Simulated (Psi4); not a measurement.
C3H7O2, charge +1, singlet, at a GFN2-xTB geometry of the parent state (a state made from the parent by changing its charge); MP2/6-31G** (Psi4 1.11).

Here is a job for Psi4.
```
memory 2 GB

molecule mol {
1 1
C     1.161482    1.074409   -0.013542
C     0.580902   -0.378986    0.119928
O     0.952450   -1.036895    1.184361
C    -0.990238   -0.236304    0.049198
O    -1.467246    0.336971   -1.172644
H     0.900451    1.650040    0.874144
H     2.247062    1.024744   -0.084834
H     0.761019    1.566734   -0.899474
H     0.855507   -0.890544   -0.871394
H    -1.315489    0.378829    0.901202
H    -1.413624   -1.242238    0.177075
H    -2.429437    0.357119   -1.123969
}

set {
  basis 6-31g**
  reference rhf
}

energy('mp2')
print_variables()
```

Question: What does Psi4 print? Leave out banner, timings and long lists.

Answer: 
```
    SCF Algorithm Type (re)set to DF.

   => Loading Basis Set <=

    Name: 6-31G**
    Role: ORBITAL
    Keyword: BASIS

         ---------------------------------------------------------
                                   SCF
               by Justin Turney, Rob Parrish, Andy Simmonett
                          and Daniel G. A. Smith
                              RHF Reference
         ---------------------------------------------------------

  ==> Geometry <==

    Molecular point group: c1
    Full point group: C1

    Geometry (in Angstrom), charge = 1, multiplicity = 1:

       Center              X                  Y                   Z               Mass
    ------------   -----------------  -----------------  -----------------  -----------------
         C            1.156231311093     1.111971365693    -0.027122352079    12.000000000000
         C            0.575651311093    -0.341423634307     0.106347647921    12.000000000000
         O            0.947199311093    -0.999332634307     1.170780647921    15.994914619570
         C           -0.995488688907    -0.198741634307     0.035617647921    12.000000000000
         O           -1.472496688907     0.374533365693    -1.186224352079    15.994914619570
         H            0.895200311093     1.687602365693     0.860563647921     1.007825032230
         H            2.241811311093     1.062306365693    -0.098414352079     1.007825032230
         H            0.755768311093     1.604296365693    -0.913054352079     1.007825032230
         H            0.850256311093    -0.852981634307    -0.884974352079     1.007825032230
         H           -1.320739688907     0.416391365693     0.887621647921     1.007825032230
         H           -1.418874688907    -1.204675634307     0.163494647921     1.007825032230
         H           -2.434687688907     0.394681365693    -1.137549352079     1.007825032230

  Running in c1 symmetry.

  Rotational constants: A =      0.27244  B =      0.12239  C =      0.09239 [cm^-1]
  Rotational constants: A =   8167.58598  B =   3669.29159  C =   2769.64956 [MHz]
  Nuclear repulsion =  182.882977231785588

  Charge       = 1
  Multiplicity = 1
  Electrons    = 40
  Nalpha       = 20
  Nbeta        = 20

  ==> Algorithm <==

  SCF Algorithm Type is DF.
  DIIS enabled.
  MOM disabled.
  Fractional occupation disabled.
  Guess Type is SAD.
  Energy threshold   = 1.00e-08
  Density threshold  = 1.00e-08
  Integral threshold = 1.00e-12

  ==> Primary Basis <==

  Basis Set: 6-31G**
    Blend: 6-31G**
    Number of shells: 51
    Number of basis functions: 110
    Number of Cartesian functions: 110
    Spherical Harmonics?: false
    Max angular momentum: 2

   => Loading Basis Set <=

    Name: (6-31G** AUX)
    Role: JKFIT
    Keyword: DF_BASIS_SCF

  ==> Integral Setup <==

  SCF_SUBTYPE=INCORE selected. In-core MEM_DF algorithm will be used.
  Using in-core AOs.

  ==> MemDFJK: Density-Fitted J/K Matrices <==

    J tasked:                   Yes
    K tasked:                   Yes
    wK tasked:                   No
    Algorithm:                 Core
    Schwarz Cutoff:           1E-12
    Mask sparsity (%):       1.6694
    Fitting Condition:        1E-10

   => Auxiliary Basis Set <=

  Basis Set: (6-31G** AUX)
    Blend: CC-PVDZ-JKFIT
    Number of shells: 183
    Number of basis functions: 580
    Number of Cartesian functions: 580
    Spherical Harmonics?: false
    Max angular momentum: 3

  Minimum eigenvalue in the overlap matrix is 3.6839258919E-03.
  Reciprocal condition number of the overlap matrix is 5.2182322362E-04.
    Using symmetric orthogonalization.

  ==> Pre-Iterations <==

  SCF Guess: Superposition of Atomic Densities via on-the-fly atomic UHF (no occupation information).

   -------------------------
    Irrep   Nso     Nmo
   -------------------------
     A        110     110
   -------------------------
    Total     110     110
   -------------------------

  ==> Iterations <==

                           Total Energy        Delta E     RMS |[F,P]|

   @DF-RHF iter SAD:  -266.12409115313602   -2.66124e+02   0.00000e+00
   @DF-RHF iter   1:  -266.69992462914075   -5.75833e-01   4.90355e-03 ADIIS/DIIS
   @DF-RHF iter   2:  -266.81144266895041   -1.11518e-01   4.10802e-03 ADIIS/DIIS
   @DF-RHF iter   3:  -266.88559100555085   -7.41483e-02   7.30785e-04 ADIIS/DIIS
   @DF-RHF iter   4:  -266.89537482161666   -9.78382e-03   6.76315e-04 ADIIS/DIIS
   @DF-RHF iter   5:  -266.89982637520274   -4.45155e-03   2.85333e-04 ADIIS/DIIS
   @DF-RHF iter   6:  -266.90198005379744   -2.15368e-03   1.34617e-04 ADIIS/DIIS
   @DF-RHF iter   7:  -266.90239567614680   -4.15622e-04   3.81714e-05 DIIS
   @DF-RHF iter   8:  -266.90243223456696   -3.65584e-05   1.27555e-05 DIIS
   @DF-RHF iter   9:  -266.90244023467443   -8.00011e-06   9.40989e-06 DIIS
   @DF-RHF iter  10:  -266.90244538583255   -5.15116e-06   9.23943e-06 DIIS
   @DF-RHF iter  11:  -266.90244865825724   -3.27242e-06   9.29328e-06 DIIS
   @DF-RHF iter  12:  -266.90244046032683    8.19793e-06   9.09786e-06 DIIS
   @DF-RHF iter  13:  -266.90240629011583    3.41702e-05   8.28278e-06 DIIS
   @DF-RHF iter  14:  -266.90234574097354    6.05491e-05   6.94000e-06 DIIS
   @DF-RHF iter  15:  -266.90232094176923    2.47992e-05   5.67904e-06 DIIS
   @DF-RHF iter  16:  -266.90227606028822    4.48815e-05   9.60541e-06 DIIS
   @DF-RHF iter  17:  -266.90227496370017    1.09659e-06   6.42817e-06 DIIS
   @DF-RHF iter  18:  -266.90227479027232    1.73428e-07   1.72707e-06 DIIS
   @DF-RHF iter  19:  -266.90227483181826   -4.15459e-08   6.51899e-07 DIIS
   @DF-RHF iter  20:  -266.90227483149738    3.20881e-10   2.66862e-07 DIIS
   @DF-RHF iter  21:  -266.90227483195423   -4.56851e-10   1.05738e-07 DIIS
   @DF-RHF iter  22:  -266.90227483218803   -2.33797e-10   3.80201e-08 DIIS
   @DF-RHF iter  23:  -266.90227483220582   -1.77920e-11   2.13733e-08 DIIS
   @DF-RHF iter  24:  -266.90227483220707   -1.25056e-12   9.63670e-09 DIIS
  Energy and wave function converged.

  ==> Post-Iterations <==

    Orbital Energies [Eh]
    ---------------------

    Doubly Occupied:

[...]
    Virtual:

[...]
    Final Occupation by Irrep:
              A
    DOCC [    20 ]
    NA   [    20 ]
    NB   [    20 ]

  @DF-RHF Final Energy:  -266.90227483220707

   => Energetics <=

    Nuclear Repulsion Energy =            182.8829772317855884
    One-Electron Energy =                -717.2198449318836992
    Two-Electron Energy =                 267.4345928678910127
    Total Energy =                       -266.9022748322070697

Computation Completed

Properties will be evaluated at   0.000000,   0.000000,   0.000000 [a0]

Properties computed using the SCF density matrix

 Multipole Moments:

 ------------------------------------------------------------------------------------
     Multipole            Electronic (a.u.)      Nuclear  (a.u.)        Total (a.u.)
 ------------------------------------------------------------------------------------

 L = 1.  Multiply by 2.5417464519 to convert [e a0] to [Debye]
 Dipole X            :          0.5808601           -0.4068226            0.1740375
 Dipole Y            :         -3.4083813            2.9102973           -0.4980840
 Dipole Z            :          1.3818101           -1.0522079            0.3296023
 Magnitude           :                                                    0.6221048

 ------------------------------------------------------------------------------------

  //>>>>>>>>>>>>>>>>>>>>>>>>>>>>>>>>>>>//
  //               DFMP2               //
  //<<<<<<<<<<<<<<<<<<<<<<<<<<<<<<<<<<<//

   => Loading Basis Set <=

    Name: (6-31G** AUX)
    Role: RIFIT
    Keyword: DF_BASIS_MP2

	 --------------------------------------------------------
	                          DF-MP2
	      2nd-Order Density-Fitted Moller-Plesset Theory

	        Rob Parrish, Justin Turney, Andy Simmonett,
	           Ed Hohenstein, and C. David Sherrill
	 --------------------------------------------------------

   => Auxiliary Basis Set <=

  Basis Set: (6-31G** AUX)
    Blend: CC-PVDZ-RI
    Number of shells: 132
    Number of basis functions: 378
    Number of Cartesian functions: 435
    Spherical Harmonics?: true
    Max angular momentum: 3

	 --------------------------------------------------------
	                 NBF =   110, NAUX =   378
	 --------------------------------------------------------
	   CLASS    FOCC     OCC    AOCC    AVIR     VIR    FVIR
	   PAIRS       0      20      20      90      90       0
	 --------------------------------------------------------

	-----------------------------------------------------------
	 ==================> DF-MP2 Energies <====================
	-----------------------------------------------------------
	 Reference Energy          =    -266.9022748322070697 [Eh]
	 Singles Energy            =      -0.0000000000000000 [Eh]
	 Same-Spin Energy          =      -0.1958984141020808 [Eh]
	 Opposite-Spin Energy      =      -0.6058825168566564 [Eh]
	 Correlation Energy        =      -0.8017809309587371 [Eh]
	 Total Energy              =    -267.7040557631657975 [Eh]
	-----------------------------------------------------------
	 ================> DF-SCS-MP2 Energies <==================
	-----------------------------------------------------------
	 SCS Same-Spin Scale       =       0.3333333333333333 [-]
	 SCS Opposite-Spin Scale   =       1.2000000000000000 [-]
	 SCS Same-Spin Energy      =      -0.0652994713673603 [Eh]
	 SCS Opposite-Spin Energy  =      -0.7270590202279876 [Eh]
	 SCS Correlation Energy    =      -0.7923584915953479 [Eh]
	 SCS Total Energy          =    -267.6946333238024067 [Eh]
	-----------------------------------------------------------

  Variable Map:
  ----------------------------------------------------------------------------
[...]
  Array Variable Map:
  ----------------------------------------------------------------------------
[...]
[...]
```
